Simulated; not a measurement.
Task: Isoelectronic series with 14 electrons, each ion in its NIST ground configuration. Method: scalar-relativistic Kohn-Sham, PBE, spin-polarised, spherical densities, point nucleus; open shells are filled with parallel spins first (spin-orbit coupling, left out, can overturn this in heavy ions); computed with a radial shooting solver on a logarithmic mesh with Libxc functionals. Total energies (hartree) and mean radii <r> (bohr) (* marks an orbital that is empty in some or all of the ions):

ion    configuration  E (hartree)  3p down*   3p up  3s down   3s up  2p down
Br21+   [Ne] 3s2 3p2  -2339.02242    0.4609  0.4598   0.4718  0.4707   0.1630
Zr26+   [Ne] 3s2 3p2  -3133.08950    0.3870  0.3863   0.3981  0.3973   0.1395
Sn36+   [Ne] 3s2 3p2  -5095.27165    0.2923  0.2919   0.3017  0.3012   0.1078
Cs41+   [Ne] 3s2 3p2   -6271.7227    0.2600  0.2597   0.2682  0.2678  0.09655
Nd46+   [Ne] 3s2 3p2   -7585.2770    0.2339  0.2337   0.2409  0.2406  0.08733
Tb51+   [Ne] 3s2 3p2   -9042.2695    0.2123  0.2121   0.2180  0.2178  0.07960
Yb56+   [Ne] 3s2 3p2  -10650.2144    0.1942  0.1940   0.1986  0.1984  0.07301
Re61+   [Ne] 3s2 3p2  -12418.0734    0.1786  0.1785   0.1818  0.1816  0.06732
Hg66+   [Ne] 3s2 3p2  -14356.6221    0.1652  0.1651   0.1671  0.1670  0.06236
At71+   [Ne] 3s2 3p2  -16478.9625    0.1534  0.1533   0.1540  0.1540  0.05799
Th76+   [Ne] 3s2 3p2  -18801.2609    0.1430  0.1429   0.1424  0.1423  0.05410
Am81+   [Ne] 3s2 3p2  -21343.8434    0.1338  0.1337   0.1318  0.1317  0.05061
Fm86+   [Ne] 3s2 3p2  -24132.8913    0.1255  0.1254   0.1221  0.1221  0.04747
Db91+   [Ne] 3s2 3p2  -27203.1980    0.1180  0.1179   0.1131  0.1131  0.04461
Ds96+   [Ne] 3s2 3p2  -30602.9425    0.1112  0.1111   0.1047  0.1047  0.04201

Estimate the row of Rh31+ ([Ne] 3s2 3p2).

Result: E (hartree) -4050.56907; 3p down* 0.3332; 3p up 0.3327; 3s down 0.3436; 3s up 0.3430; 2p down 0.1217.

Timing: 16 timed runs behind this needed 0.15 to 5.4 s of wall time each (median 0.16 s), on one thread of Arm Neoverse N1. The hosts were shared with other jobs.
